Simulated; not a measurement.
The numbers below are computed, except where a source is named.
All-electron atom: the praseodymium ion Pr3+ in [Xe] 4f2. Code: a radial shooting solver on a logarithmic mesh with Libxc functionals. Model: Dirac Kohn-Sham, LDA (Slater exchange, Perdew-Wang correlation), spin-unpolarised, spherical densities, point nucleus; open shells fill j = l - 1/2 first.

Spin-orbit splittings of the eigenvalues, e(l+1/2) - e(l-1/2), with zeta = 2 splitting/(2l+1) and mean radii in bohr:

shell	occ.	splitting (eV)	zeta (eV)	<r> j=l-1/2	<r> j=l+1/2
2p	6	481.6	321.1	0.08608	0.09239
3p	6	95.35	63.56	0.2620	0.2743
3d	10	20.57	8.227	0.2454	0.2492
4p	6	20.79	13.86	0.6389	0.6669
4d	10	3.668	1.467	0.7178	0.7277
4f	2	0.4023	0.1149	1.007	1.016
5p	6	3.189	2.126	1.627	1.702

The calculation behind this took 0.16 s on one thread (processor not recorded).
